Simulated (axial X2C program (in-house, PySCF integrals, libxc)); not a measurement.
Levels of TsCl⁻ by electron attachment to TsCl (EOM-EA-CCSD)

Calculated with an in-house all-electron X2C program for linear molecules (integrals from PySCF): two-component X2C with atomic mean-field Coulomb and Gaunt terms, Gaussian nuclei, basis Ts dyall-acv3z, Cl dyall-av3z with contracted cores.

R = 2.676 Å (near the PBE0 minimum at charge 0 of the determinant lowest at the starting distance; the state shown can have its own minimum elsewhere).

Hartree–Fock spinors of TsCl (one of each Kramers pair; a window near the gap, which can cut inner shells):

| ω | occupied | ε (eV) | character |
| --- | --- | --- | --- |
| 1/2 | yes | -27.24 | 84% Cl s, 6% Ts p, 5% Ts d |
| 1/2 | yes | -18.47 | 91% Ts p, 5% Cl p |
| 1/2 | yes | -11.28 | 79% Cl p, 16% Ts p, 2% Ts d |
| 3/2 | yes | -11.23 | 89% Cl p, 7% Ts p |
| 1/2 | yes | -10.97 | 91% Cl p, 4% Ts p, 3% Ts d |
| 3/2 | yes | -7.82 | 87% Ts p, 7% Cl p, 3% Cl d |
| 1/2 | no | -0.66 | 63% Ts p, 21% Ts s, 7% Cl p |
| 1/2 | no | 0.68 | 52% Ts p, 39% Ts s, 4% Ts d |
| 3/2 | no | 1.15 | 98% Ts p |
| 1/2 | no | 1.15 | 58% Ts p, 30% Ts s, 8% Ts d |
| 1/2 | no | 1.42 | 90% Ts p, 4% Ts s |
| 1/2 | no | 2.99 | 70% Cl p, 22% Ts d, 4% Ts s |

Levels of TsCl⁻ obtained by attaching an electron to TsCl:

| Ω | binding energy (eV) | above lowest (cm⁻¹) | attached spinor | one-particle weight |
| --- | --- | --- | --- | --- |
| 1/2 | 1.355 | 0 | 48% Ts pσ, 19% Ts pπ, 15% Ts sσ | 0.95 |
| 1/2 | -0.303 | 13370 | 62% Ts sσ, 16% Ts pπ, 12% Ts pσ | 0.97 |
| 1/2 | -0.897 | 18161 | 63% Ts pπ, 15% Ts pσ, 13% Ts sσ | 0.98 |
| 3/2 | -1.040 | 19311 | 97% Ts pπ | 0.99 |
| 1/2 | -1.231 | 20852 | 70% Ts pσ, 22% Ts pπ | 0.99 |
| 1/2 | -2.573 | 31678 | 67% Cl pσ, 21% Ts dσ, 8% Ts sσ | 0.65 |

Q: What is the splitting of the first π pair in the table, and is it regular or inverted?

A: E(3/2) − E(1/2) = 19311 − 18161 = 1150 cm⁻¹ at EOM-EA-CCSD: regular, Ω = 1/2 lower. Splittings at this level can be off by ten to twenty per cent.

Negative binding energies belong to unbound states, resonances or levels that the basis set holds; within some tenths of an eV of zero the sign is not settled.

This point took 28 s on 1 thread of Arm Neoverse N1 (shared host).

Reference electrons by ω block (each with its −ω partner): 1/2: 37, 3/2: 20, 5/2: 8, 7/2: 2. 14 electrons of TsCl correlated (inner shells frozen), 92 natural virtual spinors (a truncated set); levels can be off by some tenths of an eV. Roots sought by Ω: (1/2: 5, 3/2: 4, 5/2: 2, 7/2: 1); the list ends where they run out and leaves out roots under 60 % one-particle weight. The solver can skip a root, and states that need a further excitation, which the method places far too high, are missing though they may lie low or lowest. T1 of the reference 0.015 (Lee–Taylor). Number of frozen shells: Ts 6 s, 5 p, 4 d, 2 f; Cl 2 s, 1 p.
